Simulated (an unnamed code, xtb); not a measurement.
Molecule: C5H6FN (charge 0, singlet). SMILES: Cn1cccc1F

Atoms: C1, N2, C3, C4, C5, C6, F7, H8, H9, H10, H11, H12, H13. Bonds: C1-N2, C1-H8, C1-H9, C1-H10, N2-C3, N2-C6, C3-C4, C3-H11, C4-C5, C4-H12, C5-C6, C5-H13, C6-F7.

Optimised bond lengths (Å) and angles (degrees) at several levels: GFN1-xTB with xtb; PBE/def2-TZVP with the unnamed code; PBE0/def2-TZVP with the unnamed code.

| coordinate | GFN1-xTB | PBE/def2-TZVP | PBE0/def2-TZVP |
|---|---|---|---|
| C1-N2 | 1.449 | 1.450 | 1.440 |
| C1-H8 | 1.093 | 1.101 | 1.093 |
| C1-H9 | 1.089 | 1.097 | 1.090 |
| N2-C3 | 1.373 | 1.386 | 1.374 |
| N2-C6 | 1.356 | 1.369 | 1.355 |
| C3-C4 | 1.369 | 1.380 | 1.368 |
| C3-H11 | 1.077 | 1.085 | 1.078 |
| C4-C5 | 1.419 | 1.428 | 1.421 |
| N2-C1-H8 | 110.1 | 111.6 | 111.6 |
| N2-C1-H9 | 108.5 | 109.7 | 109.8 |
| N2-C1-H10 | 109.7 | 109.1 | 109.1 |
| H8-C1-H9 | 109.5 | 108.7 | 108.7 |
| H8-C1-H10 | 109.3 | 109.0 | 109.0 |
